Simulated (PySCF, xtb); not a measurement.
C2H3O2, SMILES [O-]C(C)=O, charge -1.

GFN2-xTB run with xtb 6.7.1 at its own geometry gives an orbital gap of 5.33 eV.

Coordinates come from a PBE0-D3(BJ)/def2-SVPD optimisation.

**Question.** What does PBE/def2-TZVPD (PySCF) give? (An estimate is asked for; the answer gives what the named calculation found.)

**Answer.** gap 3.21 eV (levels 0.41 and 3.62 eV).
